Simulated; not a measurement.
Problem. Species: Pu2+. Configuration: [Xe] 4f14 5d10 5f7 6s1 6p6 (not the ground configuration). Method: Dirac Kohn-Sham, B86b exchange with PBE correlation, spin-unpolarised, spherical densities, finite nucleus; open shells fill j = l - 1/2 first; Fermi nuclear charge, rms radius 5.8948 fm; computed with a radial shooting solver on a logarithmic mesh with Libxc functionals. Some entries of the table are withheld. Estimate them.

| orbital | occ. | eigenvalue (eV) | <r^2> (bohr^2) | <r> (bohr) |
|---|---|---|---|---|
| 1s1/2 | 2 | -121890.9 | 0.0002466 | 0.01323 |
| 2s1/2 | 2 | -22961.65 | 0.003617 | 0.05470 |
| 2p1/2 | 2 | -22184.90 | 0.002477 | 0.04413 |
| 2p3/2 | 4 | -17923.33 | 0.003639 | 0.05463 |
| 3s1/2 | 2 | -5844.002 | 0.02341 | (1) |
| 3p1/2 | 2 | -5484.232 | 0.02096 | 0.1336 |
| 3p3/2 | 4 | -4496.789 | 0.02705 | 0.1525 |
| 3d3/2 | 4 | -3921.268 | 0.02024 | 0.1313 |
| 3d5/2 | 6 | -3723.273 | 0.02185 | 0.1369 |
| 4s1/2 | 2 | -1515.206 | 0.1080 | 0.3092 |
| 4p1/2 | 2 | -1350.756 | (2) | 0.3070 |
| 4p3/2 | 4 | -1090.569 | (3) | 0.3439 |
| 4d3/2 | 4 | -827.3341 | 0.1330 | 0.3398 |
| 4d5/2 | 6 | -779.7891 | 0.1415 | 0.3507 |
| 4f5/2 | 6 | -433.4804 | 0.1335 | 0.3379 |
| 4f7/2 | 8 | -420.8615 | 0.1376 | 0.3433 |
| 5s1/2 | 2 | -347.0680 | (4) | 0.6406 |
| 5p1/2 | 2 | -282.0265 | (5) | 0.6646 |
| 5p3/2 | 4 | -219.0347 | (6) | 0.7444 |
| 5d3/2 | 4 | -123.4478 | 0.7828 | 0.8299 |
| 5d5/2 | 6 | -114.1107 | 0.8374 | 0.8583 |
| 6s1/2 | 1 | (7) | 2.269 | 1.425 |
| 6p1/2 | 2 | (8) | 2.858 | 1.594 |
| 6p3/2 | 4 | (9) | 3.807 | 1.840 |
| 5f5/2 | 6 | -15.3800 | 2.393 | 1.384 |
| 5f7/2 | 1 | -14.3765 | 2.581 | 1.434 |

Solution. 
(1) 3s1/2 <r> (bohr): 0.1425
(2) 4p1/2 <r^2> (bohr^2): 0.1074
(3) 4p3/2 <r^2> (bohr^2): 0.1344
(4) 5s1/2 <r^2> (bohr^2): 0.4590
(5) 5p1/2 <r^2> (bohr^2): 0.4962
(6) 5p3/2 <r^2> (bohr^2): 0.6220
(7) 6s1/2 eigenvalue (eV): -61.8833
(8) 6p1/2 eigenvalue (eV): -43.2352
(9) 6p3/2 eigenvalue (eV): -33.4025

Cost: the run behind this took 0.19 s on one thread (processor not recorded).
